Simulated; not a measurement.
The numbers below are computed, except where a source is named.
Cm IV, 93 electrons, occupied as [Xe] 4f14 5d10 5f7.5 6s1.5 6p6 (fractional occupations, a model configuration). Code: a radial shooting solver on a logarithmic mesh with Libxc functionals. Model: Dirac Kohn-Sham, BLYP, spin-unpolarised, spherical densities, finite nucleus; open shells fill j = l - 1/2 first; Fermi nuclear charge, rms radius 5.8153 fm.

Unscreened Slater integrals over Kohn-Sham orbitals (hartree). Large and small components are both included. Empty in this configuration: 6d3/2.

integral,value
"F0(5f7/2,5f7/2)",0.74014
"F2(5f7/2,5f7/2)",0.36463
"F4(5f7/2,5f7/2)",0.23675
"F6(5f7/2,5f7/2)",0.17330
"F0(5f7/2,5f5/2)",0.75008
"F2(5f7/2,5f5/2)",0.36980
"F4(5f7/2,5f5/2)",0.24024
"G2(5f7/2,5f5/2)",0.36930
"G4(5f7/2,5f5/2)",0.23998
"G6(5f7/2,5f5/2)",0.17574
"F0(5f7/2,6p3/2)",0.58808
"F2(5f7/2,6p3/2)",0.25927
"G2(5f7/2,6p3/2)",0.17082
"G4(5f7/2,6p3/2)",0.12599
"F0(5f7/2,6p1/2)",0.65047
"G4(5f7/2,6p1/2)",0.16730
"F0(5f7/2,6d3/2)",0.45850
"F2(5f7/2,6d3/2)",0.16029
"G3(5f7/2,6d3/2)",0.073552
"G5(5f7/2,6d3/2)",0.055228
"F0(5f5/2,5f5/2)",0.76042
"F2(5f5/2,5f5/2)",0.37544
"F4(5f5/2,5f5/2)",0.24414
"F0(5f5/2,6p3/2)",0.59248
"F2(5f5/2,6p3/2)",0.25718
"G2(5f5/2,6p3/2)",0.16425
"G4(5f5/2,6p3/2)",0.12194
"F0(5f5/2,6p1/2)",0.65655
"G2(5f5/2,6p1/2)",0.22680
"F0(5f5/2,6d3/2)",0.46052
"F2(5f5/2,6d3/2)",0.15705
"G1(5f5/2,6d3/2)",0.092217
"G3(5f5/2,6d3/2)",0.069402
"F0(6p3/2,6p3/2)",0.52140
"F2(6p3/2,6p3/2)",0.28584
"F0(6p3/2,6p1/2)",0.55606
"G2(6p3/2,6p1/2)",0.28361
"F0(6p3/2,6d3/2)",0.42971
"F2(6p3/2,6d3/2)",0.21426
"G1(6p3/2,6d3/2)",0.24817
"G3(6p3/2,6d3/2)",0.15542
"F0(6p1/2,6p1/2)",0.60249
"F0(6p1/2,6d3/2)",0.44563
"G1(6p1/2,6d3/2)",0.19360
"F0(6d3/2,6d3/2)",0.37797
"F2(6d3/2,6d3/2)",0.20343

Run time: the calculation behind this needed 0.3 s of wall time on one thread (processor not recorded).
